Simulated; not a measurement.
Results of a calculation; reference values are marked as such.
Tl2+, configuration [Xe] 4f14 5d10 6s1. Code: a radial shooting solver on a logarithmic mesh with Libxc functionals. Model: Dirac Kohn-Sham, exchange-only LDA, spin-unpolarised, spherical densities, finite nucleus; Fermi nuclear charge, rms radius 5.4759 fm.

Normalised radial functions P(r) = r R(r) (large component), r in bohr:

r	5d3/2	6s1/2
0.001143	0.0000	0.0355
0.00155	0.0001	0.0436
0.0021	0.0001	0.0528
0.002869	0.0003	0.0628
0.003888	0.0006	0.0721
0.00527	0.0012	0.0791
0.007199	0.0025	0.0806
0.009757	0.0053	0.0725
0.01322	0.0110	0.0501
0.01792	0.0224	0.0103
0.02448	0.0452	-0.0459
0.03318	0.0848	-0.1004
0.04497	0.1480	-0.1246
0.06143	0.2340	-0.0806
0.08326	0.3104	0.0357
0.1128	0.3145	0.1564
0.1542	0.1620	0.1487
0.2089	-0.1428	-0.0429
0.2831	-0.4316	-0.2388
0.3868	-0.4232	-0.1509
0.5243	-0.0114	0.1935
0.7105	0.5645	0.3872
0.9707	0.9321	0.1177
1.315	0.9020	-0.4017
1.783	0.6234	-0.7447
2.436	0.3091	-0.7034
3.301	0.1080	-0.4151
4.474	0.0234	-0.1489
6.112	0.0025	-0.0275
8.283	0.0001	-0.0024

5d3/2: eigenvalue -33.179 eV, 2 radial nodes at r = 0.183, 0.528 bohr, <r> = 1.34 bohr, 90 % of the charge inside 2.04 bohr. 6s1/2: eigenvalue -24.514 eV, 5 radial nodes at r = 0.0191, 0.0768, 0.198, 0.447, 1.04 bohr, <r> = 2.28 bohr, 90 % of the charge inside 3.30 bohr.

Time and hardware: the calculation behind this took 0.16 s of wall time on one thread (processor not recorded).
